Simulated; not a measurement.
Basis sets compared for Ce(SMe)3 (C₃H₉CeS₃). Charge 0, multiplicity 2. Geometry PBE-D4/def2-SVP. The program on 4 threads of Arm Neoverse V2 on a shared host; times are rough, and most runs start from earlier orbitals.

```xyz
16

Ce    0.4006    1.0094    0.4411
S     2.7638   -0.1124    0.8742
C     2.1371   -1.2823   -0.3922
H     1.0668   -1.1076   -0.7133
H     2.1410   -2.3206   -0.0055
H     2.7504   -1.2342   -1.3124
S     0.2888    2.7112   -1.5565
C    -1.5327    2.6519   -1.3392
H    -1.8657    1.9989   -0.4838
H    -2.0230    2.2421   -2.2435
H    -1.9313    3.6665   -1.1399
S    -1.6753   -0.6269    0.4788
C    -0.7758   -1.7176    1.6561
H     0.2436   -1.3365    1.9221
H    -0.6379   -2.7251    1.2162
H    -1.3503   -1.8167    2.5980
```

In the def2 sets Ce takes a core potential; there is no spin–orbit coupling. With an open 4f shell the SCF may have ended on a state above the lowest.

| level | functions | energy (Eh) | HOMO (eV) | LUMO (eV) | wall time |
| --- | --- | --- | --- | --- | --- |
| PBE-D4/def2-SVP | 219 | -1788.3389 | -3.65 | -3.12 | 28 s |
| PBE0-D4/def2-SVP | 219 | -1788.4466 | -6.32 | -1.84 | 54 s |

Estimate the rows for PBE-D4/def2-TZVP (with forces), PBE0-D4/def2-TZVP.


```json
{"level": "PBE-D4/def2-TZVP (with forces)", "functions": "351", "energy (Eh)": "-1788.8923", "HOMO (eV)": "-3.78", "LUMO (eV)": "-3.26", "wall time": "90 s"}
{"level": "PBE0-D4/def2-TZVP", "functions": "351", "energy (Eh)": "-1788.9920", "HOMO (eV)": "-6.42", "LUMO (eV)": "-1.86", "wall time": "4.3 min"}
```
